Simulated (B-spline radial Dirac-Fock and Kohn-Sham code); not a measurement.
## Form factor and incoherent scattering function of Db¹⁰⁴⁺

System: the Db¹⁰⁴⁺ ion in the configuration 1s1 (predicted ground configuration).

These are calculated numbers from a B-spline atomic structure program; the model is Dirac-Fock orbitals of the configuration average with a finite nucleus. f₀ is the Fourier transform of the spherical electron density, S the Waller-Hartree incoherent function, and s = sin θ/λ. The electron scattering factor follows from the Mott-Bethe formula f_e = 0.023934 Å⁻¹·(Z − f₀)/s².

```tsv
s (Å⁻¹)	f₀	S	f_e (Å)
0	1.000	0.000	–
0.05	1.000	0.000	995.654
0.1	1.000	0.000	248.914
0.15	1.000	0.000	110.628
0.2	1.000	0.000	62.228
0.25	1.000	0.000	39.826
0.3	1.000	0.000	27.657
0.35	1.000	0.000	20.320
0.4	1.000	0.000	15.557
0.45	1.000	0.001	12.292
0.5	1.000	0.001	9.957
0.6	1.000	0.001	6.914
0.7	0.999	0.001	5.080
0.8	0.999	0.002	3.889
0.9	0.999	0.002	3.073
1	0.999	0.003	2.489
1.1	0.998	0.003	2.057
1.2	0.998	0.004	1.729
1.4	0.998	0.005	1.270
1.6	0.997	0.006	0.972
1.8	0.996	0.008	0.768
2	0.995	0.010	0.622
2.5	0.992	0.016	0.398
3	0.989	0.022	0.277
3.5	0.985	0.030	0.203
4	0.980	0.039	0.156
5	0.969	0.061	0.100
6	0.956	0.086	0.069
```

f₀ starts at the number of electrons, 1. The sum of ⟨r²⟩ over the electrons is 0.0001719 bohr². For an ion f_e diverges as s goes to zero, because of the net charge.
